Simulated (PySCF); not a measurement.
# Telling isomers of C₈H₁₂ apart by NMR

[PySCF: shielding tensors at PBE0/pcSseg-1 (GIAO); GFN2-xTB geometry; non-relativistic; one conformer; no solvent model; averaged over atoms made equivalent by symmetry, fast rotation or ring inversion]

δ = σ(ref) − σ, references computed at the same level: TMS for ¹H (σ = 31.72 ppm), ¹³C (σ = 186.93 ppm). Where no couplings were computed, multiplicities follow the n + 1 count of equivalent neighbours, and m marks all less simple cases (inequivalent or close neighbours, rings, F or P nearby). Shifts are as computed. Against solution values, carbons near 30 ppm lie about +3 ppm off and those near 130 ppm about +5 ppm. Of 1211 compounds with measured shifts, 218 miss one by over three times the rms of a fit or turn the order of signals round; such compounds aren't used in these exercises.

(1) Tabulate the signals of `C=CCCC(=C)C=C`, `CC1=C[C@@H]2CC[C@H]1C2`, `C=C(CC)[C@H]1[C@@H]2C[C@@H]21`, `C(=C1CC1)C1CCC1` and their relative energies.

(2) What is the quickest way to tell C=CCCC(=C)C=C from C(=C1CC1)C1CCC1?

(3) What is the quickest way to tell C=CCCC(=C)C=C from CC1=C[C@@H]2CC[C@H]1C2?

(4) What is the quickest way to tell C=CCCC(=C)C=C from C=C(CC)[C@H]1[C@@H]2C[C@@H]21?

Results:

(1) 
```json
{"SMILES": "C=CCCC(=C)C=C", "carbon types": "1×C 2×CH 5×CH2", "δC": "155.7, 148.5, 146.0, 124.7, 120.5, 120.3, 42.5, 38.4", "δH": "6.63 (m, 1H), 6.19 (m, 1H), 5.53 (m, 1H), 5.49 (m, 1H), 5.41 (m, 1H), 5.40 (m, 1H), 5.28 (m, 1H), 5.25 (m, 1H), 2.32 (m, 2H), 2.29 (m, 2H)", "E rel. (kcal/mol)": "31.8"}
{"SMILES": "CC1=C[C@@H]2CC[C@H]1C2", "carbon types": "1×C 3×CH 3×CH2 1×CH3", "δC": "155.1, 136.9, 52.3, 49.6, 45.7, 29.9, 26.8, 18.1", "δH": "5.95 (d, 1H), 2.64 (m, 1H), 2.42 (m, 1H), 1.91 (s, 3H), 1.78 (m, 1H), 1.68 (m, 1H), 1.43 (m, 1H), 1.14 (m, 1H), 1.03 (m, 1H), 1.01 (m, 1H)", "E rel. (kcal/mol)": "0.0"}
{"SMILES": "C=C(CC)[C@H]1[C@@H]2C[C@@H]21", "carbon types": "1×C 3×CH 3×CH2 1×CH3", "δC": "159.0, 119.4, 47.8, 37.3, 26.4, 15.8, 4.1", "δH": "5.24 (m, 1H), 5.14 (m, 1H), 2.15 (q, 2H), 1.80 (m, 2H), 1.27 (m, 1H), 1.15 (t, 3H), 1.13 (m, 1H), 0.23 (m, 1H)", "E rel. (kcal/mol)": "50.5"}
{"SMILES": "C(=C1CC1)C1CCC1", "carbon types": "1×C 2×CH 5×CH2", "δC": "133.9, 126.0, 39.5, 28.9, 17.5, 4.9, 4.1", "δH": "6.24 (d, 1H), 3.17 (m, 1H), 2.26 (m, 2H), 2.00 (m, 1H), 1.94 (m, 2H), 1.84 (m, 1H), 1.04 (m, 2H), 0.99 (m, 2H)", "E rel. (kcal/mol)": "45.1"}
```

Energies are electronic energies at PBE0/pcSseg-1 on these geometries, without zero-point or thermal terms, each for the one conformer computed, which needn't be the lowest.

(2) Count the carbon signals: 8 against 7. The first has a terminal =CH2 carbon at 124.7 ppm, the second an allylic sp3 CH at 39.5 ppm. Their most deshielded carbons lie at 155.7 and 133.9 ppm.

(3) Both give the same number of carbon signals, but DEPT or the intensities differ. The first has a terminal =CH2 carbon at 124.7 ppm, the second an allylic sp3 CH at 49.6 ppm. Their most deshielded carbons lie at 155.7 and 155.1 ppm. In the proton spectra the most deshielded non-exchanging signals are 6.63 (m, 1H) and 5.95 (d, 1H).

(4) Count the carbon signals: 8 against 7. The first has an alkene CH at 148.5 ppm, the second a three-membered-ring carbon (CH) at 47.8 ppm. Their most deshielded carbons lie at 155.7 and 159.0 ppm. In the proton spectra the most deshielded non-exchanging signals are 6.63 (m, 1H) and 5.24 (m, 1H).

Run times: 4 timed runs behind this (PBE0/pcSseg-1 NMR shielding; inputs of 20 atoms) needed 27 to 53 s of wall time each, on one thread of Arm Neoverse V1 or Arm Neoverse V2 (where recorded). Some hosts were shared, so the times are rough.
